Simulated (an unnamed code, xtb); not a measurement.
One start relaxed at several levels (xtb for GFN2-xTB, else the unnamed code in def2-TZVP; the unnamed code runs unrestricted): C2H7OSi (intended: SMILES C[Si](C)O), all coordinates scaled by 0.88.

```xyz
11

C      0.3462     1.0410    -1.0251
Si    -0.2583     0.4369     0.4121
C      0.4694    -0.9987     0.8933
O     -1.6564     0.1970     0.1092
H      0.2075     1.9809    -1.1055
H      1.2842     0.8734    -1.0960
H     -0.0914     0.6191    -1.7639
H      0.3093    -1.6858     0.2438
H      0.1249    -1.3086     1.7304
H      1.4158    -0.8996     0.9895
H     -2.1509    -0.2558     0.6121
```
Charge 0, spin multiplicity 2.

Bonds are judged by distance (1.2 times the sum of covalent radii, 1.32 for bridging hydrogen, 1.5 where pieces are held stiffly; atoms across a flat four-ring of two O, N, S or halogen bridges, and doubly bridged s-block atoms, are not joined).

The multiplicity alone is fixed; the levels may sit in different spatial states.

```csv
level,first stationary point,lowering from it (kcal/mol),final structure,point group,C–Si bonds (Å),O–Si bonds (Å),C–H bonds (Å),lowest mode (cm⁻¹),"rough cost (core-s, shared machine)"
GFN2-xTB,minimum,0.0,same bonds,C1,1.899 to 1.909,1.647,1.084 to 1.090,95,-
PBE,minimum,0.0,same bonds,C1,1.882 to 1.893,1.682,1.098 to 1.103,124,400
PBE0,minimum,0.0,same bonds,C1,[?],[?],[?],[?],600
```

Q: Estimate the withheld PBE0 entries.

A: 
- PBE0, C–Si bonds (Å): 1.868 to 1.879
- PBE0, O–Si bonds (Å): 1.662
- PBE0, C–H bonds (Å): 1.091 to 1.096
- PBE0, lowest mode (cm⁻¹): 130

GFN2-xTB: This xTB method has no spin polarisation; the multiplicity only sets the occupations.
PBE, PBE0: At the end point <S²> = 0.75.
